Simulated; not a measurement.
Reactions of CH₆BNOS (`OBNCS`).

Gas-phase electronic energies from the program, PBE0-D4/def2-TZVP geometries. CCSD(T)/CBS adds triple-zeta CCSD(T) − MP2 to the extrapolated MP2 energy (def2 sets, frozen cores). This one scheme is used for every species. DFT in def2-TZVPP. B3LYP here is the variant with VWN-RPA as its local correlation; programs differ in this. Elements past krypton have def2 core potentials. For Te outer-core shells are correlated without core-valence functions, which leaves a few kJ/mol of doubt a bond. One conformer a species, not always the lowest.

```json
{"reaction": "`OBNCS` + `CN[SiH3]` → `OBN[SiH3]` + `CNCS`", "ωB97X-V (kJ/mol)": "-9", "PBE0-D4 (kJ/mol)": "-6", "B3LYP-D4 (kJ/mol)": "-5"}
{"reaction": "`OBNCS` + HCl → `OBCl` + `NCS`", "ωB97X-V (kJ/mol)": "24", "PBE0-D4 (kJ/mol)": "26", "B3LYP-D4 (kJ/mol)": "29"}
{"reaction": "`OBNCS` + H₂S → `OBS` + `NCS`", "ωB97X-V (kJ/mol)": "50", "PBE0-D4 (kJ/mol)": "49", "B3LYP-D4 (kJ/mol)": "55"}
{"reaction": "`OBNCS` → `BOC(N)S`", "ωB97X-V (kJ/mol)": "166", "PBE0-D4 (kJ/mol)": "174", "B3LYP-D4 (kJ/mol)": "171"}
{"reaction": "`OBNCS` + `C=C(N)S[SiH3]` → `C=C(N)SBO` + `[SiH3]NCS`", "ωB97X-V (kJ/mol)": "42", "PBE0-D4 (kJ/mol)": "45", "B3LYP-D4 (kJ/mol)": "42"}
{"reaction": "`OBNCS` + H₂Te → `OB[TeH]` + `NCS`", "ωB97X-V (kJ/mol)": "78", "PBE0-D4 (kJ/mol)": "74", "B3LYP-D4 (kJ/mol)": "81"}
{"reaction": "`OBNCS` + `C=N` → `C=NCS` + `NBO`", "ωB97X-V (kJ/mol)": "-21", "PBE0-D4 (kJ/mol)": "-21", "B3LYP-D4 (kJ/mol)": "-21"}
{"reaction": "`OBNCS` + `OBCl` → `BNCS` + `OB(O)Cl`", "ωB97X-V (kJ/mol)": "-12", "PBE0-D4 (kJ/mol)": "-12", "B3LYP-D4 (kJ/mol)": "-11"}
{"reaction": "`OBNCS` + `OCS` → `OBSCO` + `NCS`", "ωB97X-V (kJ/mol)": "38", "PBE0-D4 (kJ/mol)": "36", "B3LYP-D4 (kJ/mol)": "40"}
{"reaction": "`OBNCS` + `F[SiH]1CN1` → `F[SiH]1CN1CS` + `NBO`", "ωB97X-V (kJ/mol)": "-24", "PBE0-D4 (kJ/mol)": "-26", "B3LYP-D4 (kJ/mol)": "-27"}
```

**Question.** Give the CCSD(T)/CBS values in the same order. (An estimate is asked.)

**Answer.** Computed: -12, 25, 50, 171, 40, 70, -21, -13, 37, -25 kJ/mol.

Largest T1 diagnostic: 0.014, for `BOC(N)S`.

Wall-clock times of runs on species here (2 to 12 atoms): PBE0-D4/def2-TZVPP single point (24 runs), 0.2 to 10 s each on 2 to 4 threads, plus one NVIDIA H100 GPU for one of the runs; wB97X-V/def2-TZVPP single point (24 runs), 0.45 to 28 s each on 2 to 4 threads, plus one NVIDIA H100 GPU for one of the runs; PBE0-D4/def2-TZVP relaxation (24 runs), 0.6 to 80 s each on 2 to 4 threads, plus one NVIDIA H100 GPU for one of the runs; PBE0-D4/def2-TZVP vibrational analysis (18 runs), 1.5 s to 4 min each on 2 to 4 threads. They ran on various AMD EPYC, Arm Neoverse and Intel Xeon processors (where recorded). Some hosts and some GPUs were shared, so the times are rough. The program was a development build.
